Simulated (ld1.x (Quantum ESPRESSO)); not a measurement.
**LDA (PZ) RRKJ dataset for zirconium (Zr), scalar-relativistic all-electron reference.**

zirconium, norm-conserving RRKJ (Kleinman–Bylander form), made with ld1.x (Quantum ESPRESSO) 7.5 (LDA (PZ), scalar-relativistic). Core [Ar] 3d10, reference 4s2 4p6 4d2 5s2 5p0. Waves: 4p (bound): rc 2.15 bohr; 4d (bound): rc 1.90 bohr; 4s (bound): rc 1.40 bohr. Local part: the s channel. Core correction: none.

Occupied shells without a wave of their own: 5s. They enter only through the test configuration that unscreens the potential.

(1) Estimate the cutoffs (Ry, on a coarse ladder) from which the occupation-weighted sum of valence levels, in a spherical-Bessel basis at the reference potential, stays within 10 and 1 mRy of its value at 400 Ry.

(2) Does the potential have ghost states?

(3) Which valence shell sets the plane-wave cutoff?

(4) Tests: 4s2 4p6 4d2 5s1 5p0; 4s2 4p6 4d2 5s0 5p0; 4s2 4p6 4d1 5s0 5p0; 4s2 4p6 4d1 5s2 5p1; 4s2 4p6 4d2 5s1 5p1; 4s2 4p5 4d2 5s2 5p0; 4s1 4p6 4d2 5s2 5p0. Which has the largest error in its energy relative to the reference configuration, and how large is it?

Answers

(1) 70 Ry and 120 Ry.

(2) No extra level below or beside the all-electron valence levels (p, d, s, f tested).

(3) 4s: its level needs 90 Ry to come within 1 mRy, against 60 Ry for 5s.

(4) 4s2 4p6 4d1 5s0 5p0, with -523 meV (all-electron minus pseudo) on +43.41 eV.

The run behind this took 2.4 s of wall time on one thread (processor not recorded).
